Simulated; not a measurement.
Si3C6F6⁺, a cluster. The state is a doublet with charge 1. Geometry r2SCAN-D4/def2-SVP, that of the neutral singlet; atoms count from 1.

Cartesian coordinates in Å:
```
F 2.317 -2.341 1.975
Si 1.724 -0.857 1.851
F 2.350 0.019 3.037
C -0.093 -0.850 1.893
C -1.251 -0.666 1.518
Si -2.629 -0.163 0.445
F -3.575 -1.401 0.072
F -3.542 0.959 1.134
C -1.750 0.479 -1.010
C -0.810 0.795 -1.739
Si 0.905 1.021 -2.297
F 1.207 0.200 -3.639
F 1.242 2.561 -2.580
C 1.843 0.372 -0.883
C 2.061 -0.128 0.221
```

Q: Estimate the Mulliken populations from the PBE0/def2-SVP orbitals of the program.

A: 
| atom | charge (e) | spin (α − β) |
| --- | --- | --- |
| F1 | -0.26 | 0.00 |
| Si2 | 1.12 | -0.02 |
| F3 | -0.26 | 0.00 |
| C4 | -0.09 | 0.27 |
| C5 | -0.09 | 0.27 |
| Si6 | 1.12 | -0.02 |
| F7 | -0.26 | 0.00 |
| F8 | -0.26 | 0.00 |
| C9 | -0.17 | 0.00 |
| C10 | -0.13 | 0.26 |
| Si11 | 1.11 | -0.02 |
| F12 | -0.26 | 0.00 |
| F13 | -0.26 | 0.00 |
| C14 | -0.13 | 0.26 |
| C15 | -0.17 | 0.00 |
Mulliken values depend strongly on the basis.

Q: Where does the spin sit?

A: Summed by element: F 0.01, Si -0.06, C 1.05, of 1 unpaired in all. Largest on single atoms: C4 0.27, C5 0.27, C10 0.26.

Q: And the Mayer bond orders between heavy atoms (over 0.3)?

A: F1–Si2 1.17 (1.60 Å); Si2–F3 1.17 (1.60 Å); Si2–C4 0.83 (1.82 Å); Si2–C15 0.88 (1.82 Å); C4–C5 2.45 (1.23 Å); C5–Si6 0.83 (1.82 Å); Si6–F7 1.17 (1.60 Å); Si6–F8 1.17 (1.60 Å); Si6–C9 0.88 (1.82 Å); C9–C10 2.58 (1.23 Å); C10–Si11 0.85 (1.82 Å); Si11–F12 1.17 (1.60 Å); Si11–F13 1.17 (1.60 Å); Si11–C14 0.85 (1.82 Å); C14–C15 2.58 (1.23 Å).
